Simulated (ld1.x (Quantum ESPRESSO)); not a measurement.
**Po (Z = 84): one change to a TM potential, before and after**

* Element: Po (Z = 84)
* Generator: ld1.x (Quantum ESPRESSO) 7.5
* Type: norm-conserving Troullier–Martins (Kleinman–Bylander form)
* Functional: LDA (PZ)
* Relativity: scalar-relativistic
* Frozen core: [Xe] 4f14 5d10
* Valence charge: 6
* Reference configuration: 6s1.75 6p4.25
* Partial waves: 6s (bound): rc 1.80 bohr; 6d channel at 0.35 Ry: rc 1.85 bohr; 6p (bound): rc 2.40 bohr
* Local potential: the p channel
* Core correction: none

Change: wave 6p (bound): rc 2.40 bohr becomes 6p (bound): rc 1.66 bohr.

Cutoffs: the cutoffs (Ry, on a coarse ladder) from which the occupation-weighted sum of valence levels, in a spherical-Bessel basis at the reference potential, stays within 10 and 1 mRy of its value at 400 Ry; they do not see the model core or the augmentation charge, which bear on the density cutoff. Errors are all-electron minus pseudo energies relative to the spin-unpolarised reference configuration.

Question: What does the change do?

Answer: The potential gets harder (30 Ry and 50 Ry → 45 Ry and 140 Ry); the bound ghosts move from d to d, s; of the 9 tests that both files solve, the error grows in 6 and shrinks in 0 by more than 15 % and 0.3 meV (median size 21.0 → 37.8 meV). A smaller radius makes the pseudo-wave follow the all-electron one further in, where it bends more sharply, so more plane waves are needed. That the errors move this way runs against the usual rule that smaller radii transfer better.

| quantity | base | changed |
| --- | --- | --- |
| cutoff, loose | 30 Ry | 45 Ry |
| cutoff, tight | 50 Ry | 140 Ry |
| loose cutoff by channel (10 mRy a level) | s 25 Ry, p 10 Ry | s 25 Ry, p 40 Ry |
| bound ghosts | d | s, d |
| error for 6s2 6p4, meV [ΔE -2.86 eV] | +1.2 | +3.2 |
| error for 6s2 6p3, meV [ΔE 6.58 eV] | +3.3 | +8.4 |
| error for 6s2 6p2, meV [ΔE 23.86 eV] | +21 | +38 |
| error for 6s2 6p0, meV [ΔE 84.75 eV] | +232 | +209 |
| error for 6s1 6p5, meV [ΔE 8.71 eV] | +6.0 | +26 |
| error for 6s1 6p4, meV [ΔE 18.82 eV] | +5.0 | +38 |
| error for 6s2 6p1, meV [ΔE 49.74 eV] | +78 | +99 |
| error for 6s1.75 6p4.25 (spin-polarised), meV [ΔE -0.44 eV] | +120 | +118 |
| error for 6s2 6p4 (spin-polarised), meV [ΔE -3.30 eV] | +88 | +91 |

 A true bound ghost makes a file unfit for plane-wave use even where its test errors are small: the radial tests pick states by their node count and pass the ghost by.

Of two timed runs behind this, the shorter took 2.2 s of wall time and the longer 2.3 s, on one thread (processor not recorded).
